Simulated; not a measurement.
Input (wB97M-V/def2-TZVPD):

Input:
```yaml
crystal:
  periodic: [false, false, false]
  atoms:
    - {symbol: Si, position_ang: [0.85940154, -0.21254147, 0.82318077]}
    - {symbol: H, position_ang: [1.90355144, -0.47605547, -0.29003220]}
    - {symbol: Cl, position_ang: [-0.81971605, 0.20303742, -0.66085286]}
basis:
  gaussian:
    orbitals: def2-TZVPD
hamiltonian:
  xc: {name: wB97M-V}
total_charge: -1
magnetization: {spin_polarized: true, initial_magnetization: 1}
output: {forces: true}
```

Output:

```
WARN dft: RAYON_NUM_THREADS=1 ignored (pool sized by the plan → 1); use --threads N
Functional definition: wB97M-V
integrals: 0.04 GiB planned
615 factors; their error is unknown
integrals: 0.07 GiB planned
161 factors; integrals over basis functions are off by at most 1.6e-4 eV
mean field: 0.51 GiB planned
mean field evaluation 1: about -20415.4288 eV, gradient 1.4e1 eV
mean field evaluation 2: about -20416.1591 eV, gradient 1.1e1 eV
mean field evaluation 4: about -20416.6419 eV, gradient 3.9e-1 eV
mean field evaluation 8: about -20416.6662 eV, gradient 6.6e-2 eV
mean field evaluation 16: about -20416.6663 eV, gradient 1.9e-4 eV
mean field -20416.66634060 eV, -750.2986491037 hartree, gradient 2.7e-5 eV, S^2 0.752675; 0 other end points of the search recorded, 0 dependent functions left out
the calculation of the forces begins
reference -20416.66638532 eV, -750.2986507468 hartree; 17, 16 occupied and 81, 82 virtual orbitals, 615 factors
Total energy: -20416.66638532 eV, -750.2986507468 hartree
Atom 0 at     0.859402    -0.212541     0.823181 Å, force    -0.021169     0.004888    -0.159227 eV/Å
Atom 1 at     1.903551    -0.476055    -0.290032 Å, force    -0.104394     0.026249     0.072424 eV/Å
Atom 2 at    -0.819716     0.203037    -0.660853 Å, force     0.125563    -0.031137     0.086803 eV/Å
Dipole moment:    -0.280509     0.069390    -0.262168 e Å
```
